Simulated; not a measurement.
Results of a calculation; reference values are marked as such.
Problem. All-electron atom: Pa III in [Rn] 5f2 7p1 (not the ground configuration). Code: a radial shooting solver on a logarithmic mesh with Libxc functionals. Model: Dirac Kohn-Sham, exchange-only LDA, spin-unpolarised, spherical densities, finite nucleus; open shells fill j = l - 1/2 first; Fermi nuclear charge, rms radius 5.6995 fm. Some entries of the table are withheld. Estimate them.

| orbital | occ. | eigenvalue (hartree) | r(max) (bohr) | <r> (bohr) |
|---|---|---|---|---|
| 1s1/2 | 2 | -4136.416 | 0.008297 | 0.01389 |
| 2s1/2 | 2 | -769.8185 | 0.04942 | 0.05754 |
| 2p1/2 | 2 | (1) | 0.03533 | 0.04662 |
| 2p3/2 | 4 | (2) | 0.04414 | 0.05671 |
| 3s1/2 | 2 | -193.9134 | 0.1394 | 0.1498 |
| 3p1/2 | 2 | -181.5271 | (3) | 0.1407 |
| 3p3/2 | 4 | -150.9645 | (4) | 0.1589 |
| 3d3/2 | 4 | -130.9104 | 0.1127 | 0.1370 |
| 3d5/2 | 6 | -124.6665 | 0.1174 | 0.1424 |
| 4s1/2 | 2 | -49.34814 | 0.3104 | 0.3261 |
| 4p1/2 | 2 | (5) | 0.3063 | 0.3244 |
| 4p3/2 | 4 | (6) | 0.3406 | 0.3608 |
| 4d3/2 | 4 | (7) | 0.3285 | 0.3581 |
| 4d5/2 | 6 | (8) | 0.3384 | 0.3691 |
| 4f5/2 | 6 | -13.46388 | 0.2884 | 0.3598 |
| 4f7/2 | 8 | -13.08657 | 0.2928 | 0.3653 |
| 5s1/2 | 2 | -11.25423 | 0.6473 | 0.6828 |
| 5p1/2 | 2 | -9.09430 | 0.6666 | 0.7114 |
| 5p3/2 | 4 | -7.23773 | 0.7391 | 0.7914 |
| 5d3/2 | 4 | -4.06358 | 0.8031 | 0.8923 |
| 5d5/2 | 6 | -3.79047 | 0.8274 | 0.9212 |
| 6s1/2 | 2 | -2.17821 | 1.385 | 1.509 |
| 6p1/2 | 2 | -1.55659 | (9) | 1.685 |
| 6p3/2 | 4 | -1.24881 | (10) | 1.910 |
| 5f5/2 | 2 | -0.59813 | 1.106 | 1.516 |
| 5f7/2 | 0 | -0.57141 | 1.128 | 1.559 |
| 7p1/2 | 1 | -0.41891 | (11) | 4.175 |
| 7p3/2 | 0 | -0.37131 | (12) | 4.615 |

Solution. 
(1) 2p1/2 eigenvalue (hartree): -743.0024
(2) 2p3/2 eigenvalue (hartree): -609.9290
(3) 3p1/2 r(max) (bohr): 0.1290
(4) 3p3/2 r(max) (bohr): 0.1466
(5) 4p1/2 eigenvalue (hartree): -43.75594
(6) 4p3/2 eigenvalue (hartree): -35.82484
(7) 4d3/2 eigenvalue (hartree): -26.79547
(8) 4d5/2 eigenvalue (hartree): -25.33170
(9) 6p1/2 r(max) (bohr): 1.514
(10) 6p3/2 r(max) (bohr): 1.706
(11) 7p1/2 r(max) (bohr): 3.808
(12) 7p3/2 r(max) (bohr): 4.259

The run behind this took 0.24 s (wall time) on one thread (processor not recorded).
